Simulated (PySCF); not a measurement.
# NMR parameters of Te(CF3)2

Te(CF3)2, C2F6Te, point group C2.

Bonds: Te1-C2 2.189 Å, Te1-C6 2.189 Å, C2-F3 1.325 Å, C2-F4 1.325 Å, C2-F5 1.330 Å, C6-F7 1.325 Å, C6-F8 1.325 Å, C6-F9 1.330 Å.

GIAO calculations in PySCF 2.14.0 with density-fitted response routines on the PBE0-D3(BJ)/def2-SVP structure: isolated species, scalar relativity only through the core potential, equivalent atoms averaged; basis pcSseg-1 (def2-TZVP on Te).

(1) Give the isotropic shieldings (ppm) with KT2, PBE0.

(2) And the chemical shifts, against references computed in the same way?

(3) Which part of the shielding of F3/F4/F5/F7/F8/F9 depends on the functional?

## Answers

(1) 
| atoms | environment | KT2 | PBE0 |
| --- | --- | --- | --- |
| F3/F4/F5/F7/F8/F9 | fluorine bonded to C | 176.2 | 202.3 |
| C2/C6 | carbon bonded to 3 F, Te | 38.4 | 39.8 |
| HOMO–LUMO gap (eV) | – | 3.16 | 5.15 |

(2) 
```csv
atoms,"nucleus, reference",KT2,PBE0
F3/F4/F5/F7/F8/F9,"19F, CFCl3",-37.6,-25.1
C2/C6,"13C, TMS",144.8,144.6
```

(3) Diamagnetic: KT2 474, PBE0 472 ppm; paramagnetic: KT2 -298, PBE0 -270 ppm. The diamagnetic part, set mainly by inner electrons, hardly moves; the paramagnetic part goes with low-lying magnetically allowed excitations and carries the spread.

Te is described by an effective core potential, so it has no shielding of its own here; spin–orbit effects on the atoms bonded to it, which can be large, are absent, and the values of these neighbours are rough. The averaged F atoms aren't alike in the static structure (σ from 170 to 189 ppm); the average presumes fast exchange among these sites. Unscaled 19F shifts against computed CFCl3 carry errors that often reach 10 to 50 ppm.

Wall-clock times with 9 atoms in the input: PBE0/pcSseg-1 Te:def2-TZVP NMR shielding, 52 s; KT2/pcSseg-1 Te:def2-TZVP NMR shielding, 53 s. They ran on one thread of Arm Neoverse N1. Each time covers all that its run computed. The hosts were shared, so the times are rough.
